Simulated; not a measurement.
Reaction (ligand exchange at a B–S bond): `BSC=C` + `C1N[SiH2]1` → `BN1C[SiH2]1` + `C=CS`

Computed with an electronic-structure code on PBE0-D4/def2-TZVP structures; ΔE is electronic, products minus reactants. CCSD(T)/CBS adds triple-zeta CCSD(T) − MP2 to the extrapolated MP2 energy (def2 sets, frozen cores). This one scheme is used for every species. DFT in def2-TZVPP. B3LYP here is the variant with VWN-RPA as its local correlation; programs differ in this. One conformer a species, not always the lowest.

```json
{"level": "LDA (SPW92)", "ΔE (kcal/mol)": "-8.5", "difference from CCSD(T)/CBS": "-0.4"}
{"level": "revPBE-D4", "ΔE (kcal/mol)": "-7.2", "difference from CCSD(T)/CBS": "0.9"}
{"level": "B97M-V", "ΔE (kcal/mol)": "-7.6", "difference from CCSD(T)/CBS": "0.5"}
{"level": "PBE0-D4", "ΔE (kcal/mol)": "-7.9", "difference from CCSD(T)/CBS": "0.2"}
{"level": "r2SCANh-D4", "ΔE (kcal/mol)": "-8.0", "difference from CCSD(T)/CBS": "0.1"}
{"level": "r2SCAN0-D4", "ΔE (kcal/mol)": "-8.2", "difference from CCSD(T)/CBS": "-0.1"}
{"level": "BHLYP-D4", "ΔE (kcal/mol)": "-10.4", "difference from CCSD(T)/CBS": "-2.3"}
{"level": "revPBE", "ΔE (kcal/mol)": "-7.2", "difference from CCSD(T)/CBS": "0.9"}
{"level": "BLYP", "ΔE (kcal/mol)": "-9.4", "difference from CCSD(T)/CBS": "-1.3"}
{"level": "PBE0", "ΔE (kcal/mol)": "-7.8", "difference from CCSD(T)/CBS": "0.3"}
{"level": "B3LYP", "ΔE (kcal/mol)": "-9.7", "difference from CCSD(T)/CBS": "-1.6"}
{"level": "BHLYP", "ΔE (kcal/mol)": "-10.3", "difference from CCSD(T)/CBS": "-2.2"}
{"level": "MP2/def2-TZVPP", "ΔE (kcal/mol)": "-8.3", "difference from CCSD(T)/CBS": "-0.2"}
{"level": "SCS-MP2/def2-TZVPP", "ΔE (kcal/mol)": "-9.1", "difference from CCSD(T)/CBS": "-1.0"}
{"level": "SCS-MP2/def2-QZVPP", "ΔE (kcal/mol)": "-9.0", "difference from CCSD(T)/CBS": "-0.9"}
{"level": "HF/CBS(def2)", "ΔE (kcal/mol)": "-11.5", "difference from CCSD(T)/CBS": "-3.4"}
{"level": "CCSD(T)/CBS", "ΔE (kcal/mol)": "-8.1", "difference from CCSD(T)/CBS": "0"}
```

Largest T1 diagnostic among the species: 0.014.

Leaving LDA and LC-ωPBE aside and taking each functional with its dispersion term where it has one, the values, not all of them listed here, spread over 3.4 kcal/mol, from CAM-B3LYP-D4 to revPBE-D4. LDA lies −1.1 kcal/mol from PBE without D4. At CCSD(T), def2-SVP lies −2.8 kcal/mol from the extrapolated value and def2-TZVPP −0.3 kcal/mol.

CCSD(T)/CBS has its own doubt, a few kJ/mol and more with outer-core shells, so smaller differences from it don't rank the levels.

Wall times of runs on species here (7 to 10 atoms): revPBE-D4/def2-TZVPP single point (4 runs), 0.55 to 2.1 s each on 2 to 4 threads; LC-wPBE/def2-TZVPP single point (4 runs), 0.7 to 2.8 s each on 2 to 4 threads; CAM-B3LYP-D4/def2-TZVPP single point (4 runs), 0.85 to 3.6 s each on 2 to 4 threads; r2SCANh-D4/def2-TZVPP single point (4 runs), 1.2 to 4.8 s each on 2 to 4 threads; PBE0-D4/def2-TZVP relaxation (4 runs), 4.5 to 24 s each on 2 to 4 threads; CCSD(T)/def2-QZVPP single point, 5.6 min on 4 threads. They ran on various AMD EPYC, Arm Neoverse and Intel Xeon processors. The hosts were shared with other jobs. The program was a development build.
